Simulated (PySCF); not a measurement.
**Checking a proposed structure**

A compound C8H7N gives the data below (simulated from a calculation) and was assigned the structure `CC#Cc1ccncc1`.

13C{1H} NMR (computed): δ 150.2 (C), 140.7 (CH), 138.0 (CH), 135.0 (CH), 131.5 (CH), 123.6 (C), 117.5 (C), 24.1 (CH3).

1H NMR (400 MHz, computed): δ 7.96 (d, 1H), 7.73 (m, 1H), 7.60 (m, 1H), 7.55 (m, 1H), 2.72 (s, 3H).

- geometry: GFN2-xTB
- PBE0/pcSseg-1 with gauge-including orbitals
- code: PySCF 2.14
- rapidly exchanging positions averaged, single conformer, no relativistic terms, in vacuum

Scale: TMS for 1H (31.72 ppm), 13C (186.93 ppm) (reference shieldings calculated alike).

Q: Compare with the shifts computed for the proposed structure, pairing carbons in order of shift.

A: Atoms are numbered as in `[CH3:1][C:2]#[C:3][c:4]1[cH:5][cH:6][n:7][cH:8][cH:9]1`. Each H is labelled by its parent atom.

```
atom  computed for proposal  given list  difference
  C6                  155.6       150.2        +5.4
  C8                  155.6       140.7       +14.9
  C4                  136.6       138.0        -1.4
  C5                  131.6       135.0        -3.4
  C9                  131.6       131.5        +0.1
  C2                  101.7       123.6       -21.9
  C3                   85.9       117.5       -31.6
  C1                    5.9        24.1       -18.2
```

The rms difference is 16.1 ppm and the largest -31.6 ppm at C3 (alkyne carbon). The proposal also would give 6 carbon signals, not 8. The carbon types in order of shift don't match either: CH, CH, C, CH, CH, C, C, CH3 for the proposal against C, CH, CH, CH, CH, C, C, CH3 in the data. The proposal doesn't fit.

Q: Which isomer fits?

A: o-tolunitrile (SMILES Cc1ccccc1C#N).

Carbon types of the structure: 3 × C, 4 × CH, 1 × CH3, which accounts for all hydrogens. δC 150.2, 117.5: substituted aromatic carbon. δC 140.7, 138.0, 135.0, 131.5: aromatic CH. δC 123.6: nitrile carbon; this is the usual window of a C≡N carbon, which has no attached hydrogen. δH 7.96, 7.73, 7.60, 7.55: hydrogen on an aromatic CH; the ring current deshields protons in the ring plane.

Other isomers checked: C=CC#Cn1cccc1 (rms 22.7 ppm); N#CC1=CC=CC12CC2 (rms 45.0 ppm).

This is the structure that produced the data.

Shifts are as computed. Against solution values, carbons near 30 ppm lie about +3 ppm off and those near 130 ppm about +5 ppm (rms about the fit 2.1 ppm; single classes can miss by 10 ppm). Of 1328 compounds with measured shifts, 309 miss one by over three times the rms of a fit or turn the order of signals round; such compounds aren't used in these exercises. Signals without a measured value on file couldn't be tested in this way; 1H shifts scatter by 0.2 ppm about their fit, and single ones miss by 0.5 ppm. No couplings were computed; multiplicities are counted from neighbouring protons, with m where these are inequivalent, close in shift, in a saturated or five-membered ring or joined by F or P, and br s for small geminal =CH2 splittings.

Cost: 4 timed runs behind this (PBE0/pcSseg-1 NMR shielding; inputs of 16 atoms) took 22 to 41 s of wall time each, on one thread of various Arm Neoverse processors (where recorded). Some hosts were shared with other jobs.
